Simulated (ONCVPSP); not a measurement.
## Transferability test, ONCV potential for plutonium

| Item | Value |
| --- | --- |
| Element | Pu |
| Generator | ONCVPSP 4.0.1 |
| Type | optimised norm-conserving Vanderbilt (ONCV) |
| Functional | PBE |
| Relativity | scalar-relativistic |
| Frozen core | [Xe] 4f14 5d10 |
| Valence charge | 16 |
| Reference configuration | 5f6 6s2 6p6 7s1.5 (charge +0.5) |
| Partial waves | 6s+7s: rc 2.70 bohr, ncon 4, nbas 7, qcut 4.3 1/bohr, 3 projectors, debl 3.3 Ha; 6p: rc 2.90 bohr, ncon 5, nbas 8, qcut 4.1 1/bohr, 2 projectors, debl 2.8 Ha; d scattering state at 0.39 Ha: rc 3.05 bohr, ncon 5, nbas 10, qcut 3.2 1/bohr, 2 projectors, debl 1.5 Ha; 5f: rc 1.25 bohr, ncon 4, nbas 8, qcut 8.4 1/bohr, local |
| Local potential | the f channel |
| Core correction | Teter function, fcfact 4, rcfact 1.1 |

In the d channel the program set the typed energies aside and used 0.050, 1.550 Ha.

Energies are relative to the spin-unpolarised reference configuration 5f6 6s2 6p6 7s1.5; without spin polarisation the order of configurations can differ from experiment.

```
valence configuration  charge  ΔE all-electron (eV)  error AE − PS (meV)
      5f6 6s2 6p6 7s0      +2                15.518                  -10
  5f6 6s2 6p6 7s0 7p2       0                 3.695                  +10
```

What are ΔE and the potential's error for 5f6 6s2 6p6 7s1?

ΔE = 3.798 eV all-electron; the error (AE − PS) is -3.0 meV.

What are ΔE and the potential's error for 5f6 6s2 6p6 7s2?

ΔE = -2.531 eV all-electron; the error (AE − PS) is +1.3 meV.

Levels in the configuration 5f6 6s2 6p6 7s0:

| level | all-electron (eV) | pseudo (eV) |
| --- | --- | --- |
| 5f | -15.214 | -15.226 |
| 6s | -62.414 | -62.404 |
| 6p | -35.738 | -35.718 |

Note: no bound ghost flagged; GHOST(+) flagged for p at 49.5 eV, s at 96.2 eV, d at 103.6 eV.

Run time: the ONCVPSP run behind this needed 6.7 s of wall time on one thread (processor not recorded).
